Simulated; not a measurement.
Start from `C=[C](Br)[AlH][CH3]` and change one atom or group to get `C=C(Br)N[SiH3]`.

PBE0-D4/def2-TZVP geometries, multiplicity 1. Each molecule was computed in one conformer, which needn't be the lowest.

Scalar relativity is left out up to krypton.

```csv
property,`C=[C](Br)[AlH][CH3]`
HOMO–LUMO gap (B3LYP/def2-TZVPP) / eV,5.20
size of the dipole moment (ωB97M-V/def2-TZVPP) / D,2.34
HOMO–LUMO gap (ωB97M-V/def2-TZVPP) / eV,9.54
HOMO energy (B3LYP/def2-TZVPP) / eV,-7.08
LUMO energy (PBE0/def2-TZVPP) / eV,-1.68
size of the dipole moment (PBE/def2-TZVPP) / D,2.23
```

**Question.** What does the change do to each property? (Estimate.)

**Answer.** The calculation gave: 
| property | `C=C(Br)N[SiH3]` | shift |
| --- | --- | --- |
| HOMO–LUMO gap (B3LYP/def2-TZVPP) / eV | 5.91 | 0.71 |
| size of the dipole moment (ωB97M-V/def2-TZVPP) / D | 1.42 | -0.92 |
| HOMO–LUMO gap (ωB97M-V/def2-TZVPP) / eV | 10.51 | 0.97 |
| HOMO energy (B3LYP/def2-TZVPP) / eV | -6.30 | 0.78 |
| LUMO energy (PBE0/def2-TZVPP) / eV | -0.13 | 1.55 |
| size of the dipole moment (PBE/def2-TZVPP) / D | 1.47 | -0.76 |

With PBE0 the HOMO rises by 0.80 eV and the LUMO rises by 1.55 eV, so the gap widens by about 0.75 eV. PBE moves the HOMO by 0.81 eV and ωB97M-V by 0.77 eV. Dipoles are sizes alone; their direction can turn.

B3LYP here is the variant with VWN-RPA as its local correlation; programs differ in this.

Spin–orbit coupling is left out; it splits and shifts lone-pair levels of the heavy atoms by tenths of an eV.

Positive LUMOs are unbound, so they and the gaps depend on the basis.

Wall-clock times of runs on species here (11 atoms): PBE0-D4/def2-TZVPP single point (2 runs), 4.1 to 4.9 s each; wB97M-V/def2-TZVPP single point (2 runs), 17 to 18 s each; PBE0-D4/def2-TZVP relaxation (2 runs), 31 to 86 s each. They ran on 4 threads of Arm Neoverse V1. The hosts were shared, so the times are rough. The program was a development build.
